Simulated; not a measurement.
Someone proposes this structure and relaxes it. GeH5, start shape: square pyramidal.

```xyz
6

Ge     0.0000     0.0000    -0.0443
H      0.0000     0.0000     1.5348
H      1.5446     0.0000    -0.3726
H      0.0000     1.5446    -0.3726
H     -1.5446     0.0000    -0.3726
H      0.0000    -1.5446    -0.3726
```
Charge 0, spin multiplicity 2.

### Question
Where does a relaxation with frozen-core CCSD(T)/def2-TZVP, unrestricted as run take it?

### Answer
After 4 energy evaluations the energy has fallen by 12.20 kJ/mol and the intended bonds are there, in a shape that is distorted square pyramidal. The end point (C4v): saddle of order 3, 420i, 128i, 128i cm⁻¹. The lowest imaginary mode moves mainly H4, H3, H6, H5. The symmetry of the start probably held the run here.
Pushed off the saddle, the structure relaxes by a further 8.34 kJ/mol and now the bonds are those of the previous point, in a shape that is trigonal bipyramidal (now against before: Ge–H 1.54/1.67 against 1.53/1.61 Å; sorted bond angles differing by up to 36°). The end point (D3h): first-order saddle, 606i cm⁻¹. The lowest imaginary mode moves mainly H4, H6, H2, H3, H5.
Followed downhill from there, the structure relaxes by a further 60.8 kJ/mol and now it ends as separated GeH4 + H (closest contact H2···H3 3.8 Å), SMILES [GeH4].[H]. No longer counted as bonds: Ge1–H3 (1.67 → 4.04 Å). The end point (C3v): shallow minimum of a very loose contact (lowest mode 35 cm⁻¹).

Final geometry:
```xyz
6

Ge    -0.4721     0.0000     0.0000
H      0.0387     0.0000     1.4450
H      3.5721     0.0000    -0.0001
H      0.0386     1.2514    -0.7225
H     -2.0048     0.0000     0.0001
H      0.0386    -1.2514    -0.7225
```

At the end point <S²> of the reference = 0.75. At the end point: Which piece holds the spin is not read from the run. At the end point: Distances between the pieces and their soft modes are only loosely converged. Bonds are judged by distance (1.2 times the sum of covalent radii, 1.32 for bridging hydrogen, 1.5 where pieces are held stiffly; atoms across a flat four-ring of two O, N, S or halogen bridges, and doubly bridged s-block atoms, are not joined).
